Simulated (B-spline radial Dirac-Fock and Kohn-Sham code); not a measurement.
**Form factor and incoherent scattering function of Sr**

System: the free strontium atom, configuration [Kr] 4d1 5s1 (an excited configuration).

The run's input, task.json:

```json
{"items": [{
  "Z": 38,
  "q": 0,
  "cfg": [[1, 0, 2], [2, 0, 2], [2, 1, 6], [3, 0, 2], [3, 1, 6], [3, 2, 10], [4, 0, 2], [4, 1, 6], [4, 2, 1], [5, 0, 1]],
  "A": 88,
  "rrms": 4.224,
  "do": ["scatter"],
  "s": [0.0, 0.05, 0.1, 0.15, 0.2, 0.25, 0.3, 0.35, 0.4, 0.45, 0.5, 0.6, 0.7, 0.8, 0.9, 1.0, 1.1, 1.2, 1.4, 1.6, 1.8, 2.0, 2.5, 3.0, 3.5, 4.0, 5.0, 6.0],
  "pz": [0, 0.1, 0.2, 0.3, 0.4, 0.5, 0.6, 0.8, 1.0, 1.2, 1.4, 1.6, 1.8, 2.0, 2.5, 3.0, 4.0, 5.0, 7.0, 10.0, 15.0, 20.0, 30.0, 40.0, 60.0, 100.0],
  "hv_scatter": [1000, 5000, 10000, 20000, 30000, 50000, 200000, 1000000]
}]}
```

Launch: `python xray_run.py task.json out`

Calculated with a radial B-spline solver, using relativistic Hartree-Fock (Dirac-Fock) wave functions, averaged over the configuration. f₀ is the Fourier transform of the spherical electron density, S the Waller-Hartree incoherent function, and s = sin θ/λ. The electron scattering factor follows from the Mott-Bethe formula f_e = 0.023934 Å⁻¹·(Z − f₀)/s².

```
s (Å⁻¹)      f₀       S  f_e (Å)
      0  38.000   0.000        –
   0.05  36.839   1.585   11.111
    0.1  34.584   3.647    8.175
   0.15  32.284   5.510    6.080
    0.2  30.020   7.346    4.775
   0.25  27.836   9.067    3.892
    0.3  25.827  10.675    3.237
   0.35  24.049  12.167    2.726
    0.4  22.497  13.522    2.319
   0.45  21.131  14.732    1.994
    0.5  19.904  15.811    1.732
    0.6  17.706  17.694    1.349
    0.7  15.711  19.358    1.089
    0.8  13.877  20.882    0.902
    0.9  12.230  22.282    0.761
      1  10.804  23.561    0.651
    1.1   9.610  24.725    0.562
    1.2   8.637  25.778    0.488
    1.4   7.248  27.576    0.376
    1.6   6.376  29.016    0.296
    1.8   5.785  30.176    0.238
      2   5.324  31.129    0.196
    2.5   4.320  32.926    0.129
      3   3.400  34.170    0.092
    3.5   2.647  35.030    0.069
      4   2.102  35.623    0.054
      5   1.493  36.355    0.035
      6   1.219  36.806    0.024
```

f₀ starts at the number of electrons, 38, and has fallen to half at s ≈ 0.54 Å⁻¹. The sum of ⟨r²⟩ over the electrons is 72.89 bohr². It fixes the forward electron scattering factor, f_e(0) = (a₀/3)Σ⟨r²⟩ = 12.857 Å.
